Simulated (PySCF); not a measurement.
Predicted microwave data (PBE0-D3(BJ)/def2-SVP geometry optimisation, gas phase (PySCF)) for one isomer of C3H9BSi:

- Rotational constants: A = 6116, B = 2517, C = 2085 MHz
- Dipole components: |μa| = 0.11 D, |μb| = 0.69 D, |μc| = 0.82 D
- Inertial defect: -41.06 u·Å²
- κ: -0.79

Question: Which structure is it? (One computed conformer of each.)
A. `[BH2:1][CH:2]1[CH2:3][SiH2:4][CH2:5]1` with H–B1–C2–C3 87° and -92°, B1–C2–C3–Si4 134°, C2–C3–Si4–C5 -10°, C3–Si4–C5–C2 10°, B1–C2–C5–Si4 -100°
B. `[BH2:1][C:2](=[CH2:3])[SiH2:4][CH3:5]` with B1–C2–Si4–C5 60°

Answer: B. It is BC(=C)[SiH2]C, an asymmetric top, point group C1. The candidates at the same level (rigid rotor, commonest isotopes):

```tsv
SMILES	A (MHz)	B (MHz)	C (MHz)	μa (D)	μb (D)	μc (D)	Δ (u·Å²)	point group	rotor
BC1C[SiH2]C1	7276	3439	2761	1.34	0.21	0.62	-33.38	C1	asymmetric top
BC(=C)[SiH2]C	6116	2517	2085	0.11	0.69	0.82	-41.06	C1	asymmetric top
```

`BC1C[SiH2]C1` has B 37 % too high. No structure here is proved a minimum.

Run times: of two timed runs behind this (PBE0-D3(BJ)/def2-SVP geometry optimisation; inputs of 14 atoms), the shorter needed 35 s of wall time and the longer 2.4 min, on one thread of Arm Neoverse V1 or Arm Neoverse V2. The hosts were shared with other jobs, which can slow a run.
